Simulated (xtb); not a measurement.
xtb input (GFN2-xTB) for ZnI2 as a triplet, an excited state (the ground state is a linear closed-shell singlet):

```bash
xtb mol.xyz --gfn 2 --ohess tight --chrg 0 --uhf 2
```
mol.xyz:
```
3

Zn    -0.01315310     0.00775091     0.00590229
I     -0.19188058     1.91663126    -1.55953179
I      0.25256614    -1.86613286     1.56137161
```

End of the output (the near-linear start has relaxed to a strongly bent C2v structure with longer Zn–I bonds):

```
   ------------------------------------------------------------------------
    298.15    0.592242E-02    0.668230E-02    0.390814E-01   -0.323991E-01
   ------------------------------------------------------------------------

         :::::::::::::::::::::::::::::::::::::::::::::::::::::
         ::                  THERMODYNAMIC                  ::
         :::::::::::::::::::::::::::::::::::::::::::::::::::::
         :: total free energy          -8.226391292780 Eh   ::
         ::.................................................::
         :: total energy               -8.193992170075 Eh   ::
         :: zero point energy           0.000759883956 Eh   ::
         :: G(RRHO) w/o ZPVE           -0.033159006660 Eh   ::
         :: G(RRHO) contrib.           -0.032399122704 Eh   ::
         :::::::::::::::::::::::::::::::::::::::::::::::::::::

optimized geometry written to: xtbopt.xyz

           -------------------------------------------------
          | TOTAL ENERGY               -8.193992170075 Eh   |
          | TOTAL ENTHALPY             -8.187309866284 Eh   |
          | TOTAL FREE ENERGY          -8.226391292780 Eh   |
          | GRADIENT NORM               0.000070482280 Eh/α |
          | HOMO-LUMO GAP               7.124776208362 eV   |
           -------------------------------------------------

------------------------------------------------------------------------
------------------------------------------------------------------------
 total:
 SCF:
 ANC optimizer:
 analytical hessian:
```
